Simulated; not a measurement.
`BC(O)CF` + `CB(Cl)Cl` → `BB(C)Cl` + `OC(Cl)CF`  (formal exchange of groups at a B–C bond)

Calculated with an electronic-structure code (gas phase, PBE0-D4/def2-TZVP geometries, no zero-point term in ΔE). CCSD(T)/CBS is the MP2 limit (def2-TZVPP, def2-QZVPP) plus CCSD(T) − MP2 in def2-TZVPP, frozen cores. DFT in def2-TZVPP. B3LYP here is the variant with VWN-RPA as its local correlation; programs differ in this. One conformer a species, not always the lowest. Close contacts that the SMILES don't draw, and that count in the energies: O···B 1.70 Å in `BC(O)CF`.

| level | ΔE (kJ/mol) | difference from CCSD(T)/CBS |
| --- | --- | --- |
| PBE0-D4 | 136.7 | -1.4 |
| B3LYP-D4 | 129.1 | -9.0 |
| ωB97X-V | 134.3 | -3.8 |
| ωB97M-V | 142.3 | 4.2 |
| r2SCAN | 137.3 | -0.8 |
| B3LYP | 129.1 | -9.0 |
| HF/def2-TZVPP | 111.3 | -26.8 |
| SCS-MP2/def2-QZVPP | 142.5 | 4.4 |
| MP2/CBS(def2) | 149.2 | 11.1 |
| CCSD/CBS(def2) | 134.0 | -4.1 |
| CCSD(T)/CBS | 138.1 | 0 |

Largest T1 diagnostic among the species: 0.012.

Leaving LDA and LC-ωPBE aside and taking each functional with its dispersion term where it has one, the values, not all of them listed here, spread over 16.4 kJ/mol, from BHLYP-D4 to PBE-QIDH. LDA lies +12.7 kJ/mol from PBE without D4. In def2-TZVPP, CCSD(T) changes the Hartree–Fock value by +30.8 kJ/mol (the triples alone add +4.1 kJ/mol) and MP2 changes it by +41.9 kJ/mol.

CCSD(T)/CBS has its own doubt, a few kJ/mol and more with outer-core shells, so smaller differences from it don't rank the levels.

Wall-clock times of runs on species here (7 to 11 atoms): LC-wPBE/def2-TZVPP single point (4 runs), 1.4 to 3 s each; B3LYP-D4/def2-TZVPP single point (4 runs), 2.4 to 5.5 s each; MP2/def2-QZVPP single point (4 runs), 11 to 22 s each; PBE0-D4/def2-TZVP vibrational analysis (4 runs), 52 s to 2.2 min each. They ran on 2 to 4 threads of various Arm Neoverse and Intel Xeon processors. The hosts were shared, and the program was a development build.
